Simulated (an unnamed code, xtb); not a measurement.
**Two isomers of C3H5BF2Se**

We compare X, `C=C([Se]C)B(F)F`, a singlet, with Y, `FB(F)C1C[Se]C1`, a singlet. Both are isolated molecules in the gas phase, relaxed with PBE-D3(BJ)/def2-SVP; the shapes shown needn't be the lowest conformers.

X (Å):

```xyz
12

C     0.0610    0.7821   -2.5768
C    -0.3205    0.2059   -1.4077
C    -0.1225    0.2611    1.5647
B    -0.5070   -1.3424   -1.3527
F    -1.1134   -1.9665   -0.3413
F    -0.0642   -2.1183   -2.3447
Se   -0.8333    1.3203    0.0709
H     0.1802    1.8728   -2.6911
H     0.2455    0.1582   -3.4671
H    -0.3320    0.8522    2.4763
H    -0.6315   -0.7164    1.6294
H     0.9703    0.1312    1.4579
```

Y (Å):

```yaml
atoms:
  - { symbol: C, position_ang: [-0.8682, 0.1536, 0.2343] }
  - { symbol: C, position_ang: [-2.2649, 0.8078, 0.3909] }
  - { symbol: C, position_ang: [-0.7032, -0.4406, 1.6557] }
  - { symbol: B, position_ang: [0.2937, 1.0588, -0.3140] }
  - { symbol: F, position_ang: [0.0641, 2.0367, -1.1911] }
  - { symbol: F, position_ang: [1.5597, 0.8846, 0.0672] }
  - { symbol: Se, position_ang: [-2.6673, -0.3058, 2.0012] }
  - { symbol: H, position_ang: [-0.9686, -0.6947, -0.4816] }
  - { symbol: H, position_ang: [-2.9685, 0.6655, -0.4503] }
  - { symbol: H, position_ang: [-2.2330, 1.8812, 0.6639] }
  - { symbol: H, position_ang: [-0.1436, 0.2113, 2.3554] }
  - { symbol: H, position_ang: [-0.2995, -1.4686, 1.7122] }
```

**Question.** Which of the two would you expect CCSD(T)/def2-SVP + ΔMP2/def2-TZVPP electronic energies to favour?

**Answer.** Too close to call at this level: CCSD(T)/def2-SVP + ΔMP2/def2-TZVPP gives E(Y) − E(X) = −1.12 kJ/mol.

The same difference at several levels:

```
                             level             geometry  E(Y) − E(X) (kJ/mol)  departure from the last row (kJ/mol)  job, with rough time for the two
                          GFN2-xTB             GFN2-xTB                  −48.70                                −47.58                      optimisation
                         HF/STO-3G             GFN2-xTB                  −93.41                                −92.30              single point, 0.42 s
                r2SCAN-D4/def2-SVP             GFN2-xTB                   −1.78                                 −0.66               single point, 2.4 s
               PBE-D3(BJ)/def2-SVP  PBE-D3(BJ)/def2-SVP                   −5.74                                 −4.62                optimisation, 27 s
                       HF/def2-SVP  PBE-D3(BJ)/def2-SVP                   +8.33                                 +9.45           part of the CCSD(T) run
                      MP2/def2-SVP  PBE-D3(BJ)/def2-SVP                   −8.79                                 −7.67           part of the CCSD(T) run
                  CCSD(T)/def2-SVP  PBE-D3(BJ)/def2-SVP                   −1.85                                 −0.74                      single point
CCSD(T)/def2-SVP + ΔMP2/def2-TZVPP  PBE-D3(BJ)/def2-SVP                   −1.12                                                      single point, 50 s
```

As drawn, Y has 2 C–C in place of 1 C=C. Structure X has no ring, Y a 4-membered ring.

The largest departure from CCSD(T)/def2-SVP + ΔMP2/def2-TZVPP is that of HF/STO-3G, 92.30 kJ/mol. The last row adds to CCSD(T) the change of the MP2 difference between the two basis sets, here +0.74 kJ/mol.

With thermal terms from frequencies at re-optimised GFN2-xTB minima (ideal gas, soft modes damped towards free rotors, one conformer each, 298.15 K, 1 atm): on the last row, ΔE + ΔZPE = +7.16, ΔH = +3.67, ΔG = +9.49 kJ/mol.

The correlated steps freeze 15 core orbitals; the filled d shell of Se is correlated, in a basis made for valence electrons. Run with the unnamed code, xtb 6.7.1; the last row on 4 threads of Intel(R) Xeon(R) Platinum 8375C CPU @ 2.90GHz (Ice Lake) on a shared host.
